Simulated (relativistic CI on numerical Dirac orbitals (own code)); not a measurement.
Radial Dirac CI calculation of Hs⁺.

Command:

```sh
python run_levels.py task.json out
```

Input:

```
atom Hs  Z=108  charge=1  electrons=107
nucleus A=269  rms_radius_fm=5.9666
hamiltonian dirac-coulomb  breit=on  qed=on  c_scale=1
orbitals kli  potential=per-configuration
slater_scale 1
correlation none
mixing on
grid step=0.0125 r_max=161.8
scf mixing=0.7 start=green max_iterations=150 tolerance=2e-08 node_fill=0.05
configurations
  [Rn] 5f14 6d5 7s2
end
```

Output:

```
SCF 1: [Rn] 5f14 6d5 7s2
 iter      energy (Ha)   residual   last orbital (Ha)
    1    -42789.786133   2.91e+00     -1.17789
    2    -42817.326689   2.80e+00     -0.50897
    3    -42836.642080   4.93e-01     -0.84478
    4    -42837.171156   1.45e-01     -0.71131
    5    -42837.217937   5.74e-02     -0.71820
    6    -42837.217848   9.00e-03     -0.73696
    7    -42837.218485   2.88e-03     -0.74622
    8    -42837.218682   1.16e-03     -0.74822
    9    -42837.218751   3.54e-04     -0.74935
   10    -42837.218781   6.68e-05     -0.74970
   11    -42837.218788   1.64e-06     -0.74978
   12    -42837.218788   3.00e-08     -0.74978
   13    -42837.218788   8.84e-09     -0.74978
orbital energies (Ha): 5f5/2 -2.1865  5f7/2 -2.0243  6s -4.3457  6p1/2 -3.1485  6p3/2 -2.0270  7s -0.7498  6d3/2 -0.7378  6d5/2 -0.6605
configuration averages (Ha): Dirac-Coulomb, Breit, QED
  6d5                         -42837.218788   68.927135   49.613706
levels: no., configuration, term, J, E (cm-1), weight
   1 6d5                    6S   5/2              0.0  0.74
   2 6d5                    4G   5/2          13541.0  0.28
   3 6d5                    4G   7/2          19918.5  0.58
   4 6d5                    4D   3/2          20679.4  0.44
   5 6d5                    4G   11/2         21291.5  0.65
   6 6d5                    4G   5/2          22397.7  0.37
   7 6d5                    4G   9/2          22730.3  0.74
   8 6d5                    4P   1/2          24409.7  0.62
   9 6d5                    4D   7/2          28439.7  0.50
  10 6d5                    2D   5/2          29697.3  0.35
  11 6d5                    2I   11/2         32084.6  0.66
  12 6d5                    2F   7/2          32847.6  0.36
  13 6d5                    4D   1/2          33370.5  0.70
  14 6d5                    2D   3/2          33815.8  0.45
lowest total energy -42718.864395 Ha
end: converged
```

Against the reference input this run has: SCF mixing 0.7. The reference run ends at -42718.864395 Ha with Breit and QED terms. The change (SCF mixing 0.7) leaves the energy and the levels as they were.

With so few configurations and no correlation, terms lie too far apart (by 10 to 50 % or more near neutrality), their order can be wrong, and levels of other configurations are missing. Terms and fine structure of an open d or f shell near neutrality can be off by tens of per cent either way.

Run time about 0.23 s of CPU on one thread of Intel Xeon 6975P-C (shared host).
